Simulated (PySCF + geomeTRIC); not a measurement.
A geometry relaxed with PySCF + geomeTRIC with r2SCAN-D4/def2-TZVP, charge 0, multiplicity 2:

```xyz
5

O      1.6846     0.0207    -0.3310
Ge    -0.0712    -0.0298     0.0166
H     -0.3054    -0.2976     1.5089
H     -0.7527    -1.0880    -0.8606
H     -0.5144     1.3884    -0.3729
```

Task: Write the SMILES and the bond lengths and angles.

Result: `[O][GeH3]`
Bonds (Å): O1–Ge2 1.791, Ge2–H3 1.534, Ge2–H4 1.534, Ge2–H5 1.536. Bond angles (°): O1–Ge2–H3 110.1, O1–Ge2–H4 110.1, O1–Ge2–H5 102.0, H3–Ge2–H4 111.6, H3–Ge2–H5 111.3, H4–Ge2–H5 111.3.
